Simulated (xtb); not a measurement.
xtb input (GFN2-xTB):

```bash
xtb mol.xyz --gfn 2 --sp --chrg -1 --uhf 1
```
mol.xyz:
```
3

Te     0.00000000     0.00000000     0.00000000
F      0.00000000     0.00000000     2.10670759
F     -0.00000000    -0.00000000    -2.10670759
```

End of the output:

```
         :::::::::::::::::::::::::::::::::::::::::::::::::::::
         ::                     SUMMARY                     ::
         :::::::::::::::::::::::::::::::::::::::::::::::::::::
         :: total energy             -12.809789775222 Eh    ::
         :: gradient norm              0.034825863677 Eh/a0 ::
         :: HOMO-LUMO gap              6.327697535817 eV    ::
         ::.................................................::
         :: SCC energy               -12.810521249695 Eh    ::
         :: -> isotropic ES            0.190402664762 Eh    ::
         :: -> anisotropic ES         -0.001761057276 Eh    ::
         :: -> anisotropic XC         -0.001978258490 Eh    ::
         :: -> dispersion             -0.001199947374 Eh    ::
         :: repulsion energy           0.000731474473 Eh    ::
         :: add. restraining           0.000000000000 Eh    ::
         :: total charge              -1.000000000000 e     ::
         :::::::::::::::::::::::::::::::::::::::::::::::::::::

           -------------------------------------------------
          |                Property Printout                |
           -------------------------------------------------

    * Orbital Energies and Occupations

         #    Occupation            Energy/Eh            Energy/eV
      -------------------------------------------------------------
         1        2.0000           -0.5905780             -16.0704
         2        2.0000           -0.5118997             -13.9295
         3        2.0000           -0.5037736             -13.7084
         4        2.0000           -0.2572885              -7.0012
         5        2.0000           -0.2306286              -6.2757
         6        2.0000           -0.2306286              -6.2757
         7        2.0000           -0.2261511              -6.1539
         8        2.0000           -0.2261511              -6.1539
         9        2.0000           -0.2043740              -5.5613
        10        1.5000           -0.1207335              -3.2853
        11        1.5000           -0.1207335              -3.2853 (HOMO)
        12                          0.1118051               3.0424 (LUMO)
        13                          0.2211940               6.0190
        14                          0.2211940               6.0190
        15                          0.3091255               8.4117
        16                          0.3091255               8.4117
Note: The following floating-point exceptions are signalling: IEEE_DENORMAL
normal termination of xtb
        17                          0.9482053              25.8020
      -------------------------------------------------------------
                  HL-Gap            0.2325386 Eh            6.3277 eV
             Fermi-level           -0.0625989 Eh           -1.7034 eV

     #   Z          covCN         q      C6AA      α(0)
     1  52 Te       1.386     0.080   419.349    38.041
     2   9 F        0.693    -0.540    15.433     4.638
     3   9 F        0.693    -0.540    15.433     4.638

 Mol. C6AA /au·bohr⁶  :        777.466305
 Mol. C8AA /au·bohr⁸  :      55975.808069
 Mol. α(0) /au        :         47.317181

Wiberg/Mayer (AO) data.
largest (>0.10) Wiberg bond orders for each atom

 ---------------------------------------------------------------------------
     #   Z sym  total        # sym  WBO       # sym  WBO       # sym  WBO
 ---------------------------------------------------------------------------
     1  52 Te   1.435 --     3 F    0.718     2 F    0.718
     2   9 F    0.763 --     1 Te   0.718
     3   9 F    0.763 --     1 Te   0.718
 ---------------------------------------------------------------------------

Topologies differ in total number of bonds
Writing topology from bond orders to xtbtopo.mol

molecular dipole:
                 x           y           z       tot (Debye)
 q only:        0.000       0.000       0.000
   full:        0.000       0.000       0.000       0.000
molecular quadrupole (traceless):
                xx          xy          yy          xz          yz          zz
 q only:        8.556       0.000       8.556       0.000       0.000     -17.111
  q+dip:        9.416       0.000       9.416       0.000       0.000     -18.833
   full:        9.307      -0.000       9.307      -0.000       0.000     -18.614

           -------------------------------------------------
          | TOTAL ENERGY              -12.809789775222 Eh   |
          | GRADIENT NORM               0.034825863677 Eh/α |
          | HOMO-LUMO GAP               6.327697535817 eV   |
           -------------------------------------------------

------------------------------------------------------------------------
------------------------------------------------------------------------
 total:
 SCF:
```
